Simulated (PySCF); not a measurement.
Two species compared at the same levels of theory.

First species: C7H7OP.
SMILES: `Cc1ccpc(C=O)c1`

Second species: C7H4ClNS.
InChI=1S/C7H4ClNS/c8-5-2-1-3-6-7(5)10-4-9-6/h1-4H

Levels: CAM-B3LYP/def2-SVPD for dipole moment, HOMO energy, LUMO energy, HOMO–LUMO gap, static isotropic polarisability and electronic spatial extent ⟨r²⟩ about the centre of nuclear charge; TDDFT CAM-B3LYP/def2-SVPD for lowest singlet excitation; TDA CAM-B3LYP/def2-SVPD for lowest triplet excitation (Tamm–Dancoff); GFN2-xTB for rotational constant A and rotational constant C. Geometries: GFN2-xTB. All species are isolated and taken at one optimised geometry, non-relativistic unless stated; the electronic structure was computed with PySCF and density fitting.

The conformers computed, where there is a choice (atom-mapped SMILES and torsion angles):
- `[CH3:1][c:2]1[cH:3][cH:4][p:5][c:6]([CH:7]=[O:8])[cH:9]1`: P5–C6–C7–O8 0°

Values for the first species:

```
Dipole moment                                                     : 5.02 D
HOMO energy                                                       : -8.28 eV
LUMO energy                                                       : -1.42 eV
HOMO–LUMO gap                                                     : 6.86 eV
Lowest singlet excitation                                         : 3.55 eV
Lowest triplet excitation (Tamm–Dancoff)                          : 2.71 eV
Static isotropic polarisability                                   : 109.6 au
Electronic spatial extent ⟨r²⟩ about the centre of nuclear charge : 1446 bohr²
Rotational constant A                                             : 2.635 GHz
Rotational constant C                                             : 0.766 GHz
```

Q: Estimate the same properties for the second species, and the change in each.

A: 
| property | first | second | second less first |
| --- | --- | --- | --- |
| dipole moment | 5.02 D | 0.39 D | -4.63 D |
| HOMO energy | -8.28 eV | -8.18 eV | +0.10 eV |
| LUMO energy | -1.42 eV | -0.41 eV | +1.01 eV |
| HOMO–LUMO gap | 6.86 eV | 7.77 eV | +0.91 eV |
| lowest singlet excitation | 3.55 eV | 4.87 eV | +1.32 eV |
| lowest triplet excitation (Tamm–Dancoff) | 2.71 eV | 3.64 eV | +0.93 eV |
| static isotropic polarisability | 109.6 au | 115.9 au | +6.3 au |
| electronic spatial extent ⟨r²⟩ about the centre of nuclear charge | 1446 bohr² | 1689 bohr² | +243 bohr² |
| rotational constant A | 2.635 GHz | 1.477 GHz | -1.158 GHz |
| rotational constant C | 0.766 GHz | 0.618 GHz | -0.148 GHz |

On the first: No computed singlet falls in the visible range (750 to 380 nm, 1.65 to 3.26 eV); S1 lies 0.29 eV above its blue end. The principal polarisabilities are 64.8, 119.5 and 144.4 au; their mean is the isotropic value. GFN2-xTB frequencies show an imaginary mode (24i cm⁻¹), so this geometry is no minimum at that level.

On the second: The dipole matches unit charges of opposite sign 0.08 Å apart (1 e·Å = 4.8032 D).

Timing: of two timed runs behind this (TDDFT CAM-B3LYP/def2-SVPD; inputs of 14 to 16 atoms), the shorter needed 79 s of wall time and the longer 2.1 min, on one thread of Arm Neoverse N1 (where recorded). Some hosts were shared, so the times are rough.
